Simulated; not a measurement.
Two members of one family (Series AuX(CO)), computed with an electronic-structure code in the gas phase; def2 core potentials for Au, no spin–orbit coupling. Binding counts from free atoms in the multiplicity of their measured ground term, without zero-point energy. Names give formal oxidation states. The structures are stationary points that may keep the symmetry of their start.

First: Au(CO)Cl (singlet, charge 0, PBE-D4/def2-TZVP geometry).

```xyz
4

Au   -0.4880    0.3620    0.2795
C     0.8854   -0.6590   -0.5039
O     1.7208   -1.2795   -0.9816
Cl   -2.1181    1.5766    1.2060
```

```
              level  HOMO (eV)  LUMO (eV)  gap (eV)  binding per atom (eV)
    PBE-D4/def2-SVP      -6.91      -3.21      3.70                   4.32
   PBE-D4/def2-TZVP      -7.10      -3.31      3.80                   4.31
revPBE-D4/def2-TZVP      -7.02      -3.21      3.82                   4.12
  ωB97X-V/def2-TZVP     -10.52      -0.31     10.21                   4.04
  ωB97M-V/def2-TZVP     -10.39      -0.41      9.98                   4.05
```

Metal–donor distances: 1 × C 1.88 Å, 1 × Cl 2.23 Å.

Second: Au(CO)(SH) (singlet, charge 0, PBE-D4/def2-TZVP geometry).

Cartesian coordinates in Å:
```
Au 0.100 0.238 -0.013
C 0.595 -0.319 1.747
O 0.883 -0.671 2.800
S -0.466 0.947 -2.095
H -1.112 -0.196 -2.439
```

Estimate how these quantities change from the first to the second (second minus first).


```csv
level,Δ HOMO (eV),Δ LUMO (eV),Δ gap (eV),Δ binding per atom (eV)
PBE-D4/def2-SVP,1.23,0.06,-1.17,-0.25
PBE-D4/def2-TZVP,1.27,0.07,-1.20,-0.24
revPBE-D4/def2-TZVP,1.26,0.06,-1.20,-0.21
ωB97X-V/def2-TZVP,1.57,0.01,-1.55,-0.19
ωB97M-V/def2-TZVP,1.58,0.00,-1.57,-0.19
```

Metal–donor distances: 1 × C 1.91 Å, 1 × S 2.27 Å.

Cost: 18 timed runs behind this (inputs of 4 to 5 atoms) took 0.4 to 9 s of wall time each (median 2 s), on 4 threads of Arm Neoverse V2 or Intel Xeon Platinum 8581C. Among them: PBE-D4/def2-SVP single point (2 runs), 0.4 to 0.6 s each; PBE-D4/def2-TZVP single point (6 runs), 0.8 to 8.5 s each; wB97X-V/def2-TZVP single point (2 runs), 2.2 to 4 s each; PBE-D4/def2-TZVP relaxation (2 runs), 3.7 to 9 s each. Each time covers all that its run computed. The hosts were shared with other jobs. The program was a development build.
